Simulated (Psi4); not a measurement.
C4H5O3 (SMILES [CH2]C1COC(=O)O1), doublet, geometry from GFN2-xTB. Base run: CAM-B3LYP/STO-3G (Psi4).

Geometry (Å):
```xyz
12

C     -2.1507     0.7435     0.1516
C     -1.0599     0.0843    -0.5750
C     -0.6110    -1.2816     0.0624
O      0.7199    -1.0538     0.4556
C      1.1204     0.1844     0.1050
O      2.2010     0.6211     0.3160
O      0.1379     0.8505    -0.5153
H     -1.9238     1.4005     0.9669
H     -3.1676     0.5738    -0.1357
H     -1.3198    -0.0619    -1.6313
H     -1.2093    -1.5344     0.9420
H     -0.6422    -2.1041    -0.6564
```
Charge 0, spin multiplicity 2.
Orbitals are unrestricted.
All else is at Psi4's defaults (density fitting).

Each row names what was changed in the base input (with any setting that the change needs).

```tsv
change	E (Eh)	SCF-reference dipole (D)	SCF-reference <S^2>	core-seconds (rough)
base	-375.81830	3.94	0.754	10
functional = hf (with energy('scf'))	-374.02667	4.14	0.765	2
functional = b2plyp	-375.46128	-	0.757	10
functional = b3lyp	-375.99249	3.84	0.754	8
functional = wb97x-v	-375.94826	3.87	0.754	200
functional = x3lyp	-375.83923	3.86	0.754	9
functional = svwn	-374.00350	3.78	0.752	8
functional = dsd-pbep86	-375.00099	-	0.760	7
functional = pbe0-dh	-375.54717	-	0.757	10
functional = m11	-375.25761	3.88	0.753	20
functional = wb97m-v	-376.01017	3.82	0.754	200
functional = pbe0	-375.65393	3.90	0.755	10
functional = m06	-375.70961	4.03	0.756	10
```

Absolute energies of different levels of theory aren't comparable as measures of quality.

Open shells are given as the SCF converged; they aren't shown to be the lowest states, and a large step between rows can be another state.
